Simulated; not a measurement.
Results of a calculation; reference values are marked as such.
The radon ion Rn2+, 84 electrons, occupied as [Hg] 6p4. Code: a radial shooting solver on a logarithmic mesh with Libxc functionals. Model: non-relativistic Kohn-Sham, PBE, spin-polarised, spherical densities, point nucleus; open shells are filled with parallel spins first (spin-orbit coupling, left out, can overturn this in heavy ions); relativity is left out, which matters for an element this heavy.

Radial electron density D(r) = 4 pi r^2 rho(r):

r (bohr)  D(r) (e/bohr)   spin D(r)
0.003046          31.63  -0.0000310
0.004095          47.77   0.0000149
0.005549          68.47    0.000213
0.007461          89.62    0.000814
0.01011           106.2     0.00246
0.01359           111.2     0.00616
0.01842           105.6      0.0135
0.02477           103.5      0.0238
0.03357           121.8      0.0318
0.04514           150.6      0.0250
0.06117           154.7     0.00224
0.08224           134.9     0.00251
0.1115            140.8      0.0488
0.1499            147.8      0.0452
0.2015            107.4    -0.00304
0.2731            96.88      0.0889
0.3671            104.4      0.0760
0.4975            58.30      0.0183
0.6689            31.55       0.268
0.9066            27.05      0.0998
1.219             14.17      0.0748
1.652             6.303       0.919
2.221             3.833        1.21
3.01              1.422       0.542
4.047            0.2322      0.0922
5.484           0.01225     0.00477
7.374         0.0001740   0.0000592

D(r) has 4 maxima, at r = 0.0132, 0.0543, 0.137, 0.336 bohr, and minima at 0.0227, 0.0913, 0.244 bohr, inside which lie 1.93, 11.45, 30.67 electrons.

The run behind this took 0.26 s of wall time on one thread (processor not recorded).
